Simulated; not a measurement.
All-electron atom: F in [He] 2s2 2p5. Calculated with a radial shooting solver on a logarithmic mesh with Libxc functionals: Dirac Kohn-Sham, BLYP, spin-unpolarised, spherical densities, finite nucleus; open shells fill j = l - 1/2 first; Fermi nuclear charge, rms radius 2.8976 fm.

Normalised radial functions P(r) = r R(r) (large component), r in bohr:

r          2s1/2   2p3/2
0.01164   0.1291  0.0028
0.01302   0.1426  0.0034
0.01445   0.1561  0.0042
0.01604   0.1706  0.0051
0.01779   0.1862  0.0063
0.01974   0.2028  0.0077
0.02208   0.2219  0.0095
0.0245    0.2406  0.0115
0.02719   0.2603  0.0140
0.03017   0.2807  0.0171
0.03374   0.3033  0.0210
0.03744   0.3247  0.0254
0.04155   0.3462  0.0308
0.0461    0.3673  0.0371
0.05115   0.3876  0.0447
0.05721   0.4078  0.0545
0.06348   0.4245  0.0653
0.07044   0.4382  0.0781
0.07816   0.4480  0.0931
0.08673   0.4529  0.1106
0.09701   0.4515  0.1325
0.1076    0.4425  0.1562
0.1194    0.4251  0.1833
0.1325    0.3978  0.2141
0.1471    0.3597  0.2489
0.1645    0.3053  0.2908
0.1825    0.2418  0.3340
0.2025    0.1654  0.3810
0.2247    0.0763  0.4317
0.2493   -0.0247  0.4855
0.2789   -0.1449  0.5458
0.3094   -0.2646  0.6031
0.3434   -0.3890  0.6602
0.381    -0.5142  0.7155
0.4228   -0.6357  0.7674
0.4729   -0.7569  0.8172
0.5247   -0.8549  0.8554
0.5822   -0.9339  0.8838
0.646    -0.9899  0.9007
0.7168   -1.0199  0.9048
0.8017   -1.0217  0.8942
0.8896   -0.9955  0.8706
0.9871   -0.9446  0.8343
1.095    -0.8729  0.7869
1.225    -0.7779  0.7254
1.359    -0.6791  0.6610
1.508    -0.5759  0.5918
1.674    -0.4739  0.5204
1.857    -0.3777  0.4490
2.077    -0.2847  0.3744
2.305    -0.2108  0.3093
2.558    -0.1500  0.2496
2.838    -0.1022  0.1964
3.149    -0.0664  0.1501
3.522    -0.0393  0.1084
3.908    -0.0227  0.0771
4.336    -0.0123  0.0527

2s1/2: eigenvalue -29.770 eV, 1 radial node at r = 0.243 bohr, <r> = 1.00 bohr, 90 % of the charge inside 1.62 bohr. 2p3/2: eigenvalue -11.095 eV, 0 radial nodes, <r> = 1.11 bohr, 90 % of the charge inside 1.96 bohr.

Run time: the run behind this took 0.06 s of wall time on one thread (processor not recorded).
